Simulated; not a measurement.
Reactions of CH$_{5}$BSe$_{2}$, SMILES `CB([SeH])[SeH]`.

Computed with an electronic-structure code on PBE0-D4/def2-TZVP structures; ΔE is electronic, products minus reactants. CCSD(T)/CBS is the MP2 limit (def2-TZVPP, def2-QZVPP) plus CCSD(T) − MP2 in def2-TZVPP, frozen cores. This one scheme is used for every species, atoms too. Functionals use def2-TZVPP. Open shells (•) are unrestricted, without spin–orbit coupling. Spin–orbit coupling would lower the free atoms: a little for B, C; clearly for Se. def2 core potentials past Kr. Bonds to Ge, Hf, In, Se are less sure, by a few kJ/mol each and by 10 to 20 or more in all where they break to atoms, as the def2 sets lack core-valence functions. Scalar relativity is left out up to krypton. One conformer a species, not always the lowest.

```tsv
reaction	PBE-D4 (eV)	ωB97X-V (eV)	ωB97M-V (eV)	B2PLYP (eV)
`CB([SeH])[SeH]` + GeH₄ → `C[B]([GeH3])[SeH]` + H₂Se	0.71	0.73	0.73	0.75
`CB([SeH])[SeH]` + `[OH][Hf]([F])([F])[F]` → `CB(O)[SeH]` + `[F][Hf]([F])([F])[SeH]`	-0.13	-0.13	-0.17	-0.15
`CB([SeH])[SeH]` → B• + C• + 5 H• + 2 Se•	32.25	31.66	31.53	31.22
`CB([SeH])[SeH]` + `[CH3][In]([F])[Cl]` → `CB(Cl)[SeH]` + `[CH3][In]([F])[SeH]`	-0.15	-0.12	-0.15	-0.14
`CB([SeH])[SeH]` + H₂O → `CB(O)[SeH]` + H₂Se	-0.48	-0.60	-0.61	-0.60
`CB([SeH])[SeH]` + `N=[C](N)[GeH3]` → `C[B]([GeH3])[SeH]` + `N=C(N)[SeH]`	0.63	0.74	0.75	0.73
`CB([SeH])[SeH]` → `C[B][SeH]`• + `[SeH]`•	4.17	4.20	4.19	4.04
`CB([SeH])[SeH]` + `N=C([SiH3])[SeH]` → `[SeH]B([SeH])[SeH]` + `CC(=N)[SiH3]`	-0.41	-0.47	-0.46	-0.45
`CB([SeH])[SeH]` + HCl → `CB(Cl)[SeH]` + H₂Se	-0.17	-0.22	-0.22	-0.21
`CB([SeH])[SeH]` + `C=C(O)B[SiH3]` → `C=C([SeH])B[SiH3]` + `CB(O)[SeH]`	-0.58	-0.68	-0.71	-0.72
```

(1) Give the CCSD(T)/CBS values in the same order. (Estimate.)

Largest T1 diagnostic: 0.016, for `[OH][Hf]([F])([F])[F]`.

## Answers

(1) The program gave: 0.73, -0.09, 31.68, -0.12, -0.46, 0.75, 4.30, -0.50, -0.14, -0.71 eV.

Wall-clock times of runs on species here (2 to 12 atoms): PBE-D4/def2-TZVPP single point (21 runs), 0.25 to 4.8 s each on 2 to 4 threads; B97M-V/def2-TZVPP single point (16 runs), 0.55 to 16 s each on 2 to 4 threads; MP2/def2-QZVPP single point (15 runs), 4.9 to 61 s each on 2 to 4 threads, plus one NVIDIA H100 GPU for one of the runs; PBE0-D4/def2-TZVP vibrational analysis (16 runs), 0.8 s to 4.6 min each on 2 to 4 threads. They ran on various AMD EPYC, Arm Neoverse and Intel Xeon processors (where recorded). Some hosts and some GPUs were shared with other jobs. The program was a development build.
